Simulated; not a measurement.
Po2+, configuration [Xe] 4f14 5d8 6s2 6p4 (not the ground configuration).

Method: Dirac Kohn-Sham, PBE, spin-unpolarised, spherical densities, point nucleus; open shells are shared between the two j in proportion to 2j + 1; computed with a radial shooting solver on a logarithmic mesh with Libxc functionals.

Energy parts (hartree):
part                       energy
total                 -22244.3272
kinetic                26148.4468
electron-nucleus      -56419.4167
Hartree                 8432.4419
exchange-correlation    -405.7992

Orbitals (lengths in bohr, moments of r in powers of bohr; <r^-3> diverges for s and p1/2; r(90%) holds 90 % of the orbital's charge):
orbital     occ.  eigenvalue (hartree)  r(90%)   <1/r>      <r>  <r^-3>  small-component weight
1s1/2          2             -3423.082  0.0285   105.4  0.01553       -                1.03e-01
2s1/2          2             -618.2032   0.102   26.16  0.06464       -                2.40e-02
2p1/2          2             -594.1688  0.0887   26.08  0.05291       -                2.40e-02
2p3/2          4             -503.8756   0.101   20.52  0.06208   25470                2.10e-02
3s1/2          2             -150.9140   0.248   9.581   0.1681       -                8.10e-03
3p1/2          2             -140.0676   0.239   9.484   0.1587       -                8.04e-03
3p3/2          4             -119.7787   0.263   8.026   0.1754    6077                7.15e-03
3d3/2          4             -102.1175   0.237   7.927   0.1521    1070                7.04e-03
3d5/2          6             -97.83450   0.243   7.608   0.1571   863.7                6.81e-03
4s1/2          2             -35.99917   0.530   4.078   0.3698       -                2.82e-03
4p1/2          2             -31.26472   0.538   3.966   0.3703       -                2.72e-03
4p3/2          4             -26.22996   0.587   3.463   0.4052    1517                2.38e-03
4d3/2          4             -18.55805   0.607   3.270   0.4078   244.1                2.17e-03
4d5/2          6             -17.61866   0.622   3.158   0.4188   192.4                2.09e-03
4f5/2          6              -7.63986   0.671   2.838   0.4255   43.60                1.73e-03
4f7/2          8              -7.41977   0.680   2.796   0.4315   41.22                1.70e-03
5s1/2          2              -7.42763    1.14   1.730   0.8055       -                8.00e-04
5p1/2          2              -5.74959    1.22   1.614   0.8522       -                7.14e-04
5p3/2          4              -4.72823    1.34   1.433   0.9353   305.4                6.08e-04
5d3/2        3.2              -2.32841    1.64   1.185    1.111   36.52                4.33e-04
5d5/2        4.8              -2.19060    1.69   1.145    1.144   28.33                4.10e-04
6s1/2          2              -1.41797    2.68  0.6934    1.881       -                1.68e-04
6p1/2    1.33333              -0.99735    3.11  0.5985    2.155       -                1.27e-04
6p3/2    2.66667              -0.85359    3.44  0.5338    2.385   42.32                1.04e-04

The highest occupied level is 6p3/2 at -23.227 eV. Summed over all electrons, <r^2> = 57.59 bohr^2, which gives a Langevin (diamagnetic) susceptibility term of -45.6 x 10^-6 cm^3/mol. The density falls to 0.001 e/bohr^3 at r = 4.10 bohr.

The run behind this took 0.21 s of wall time on one thread (processor not recorded).
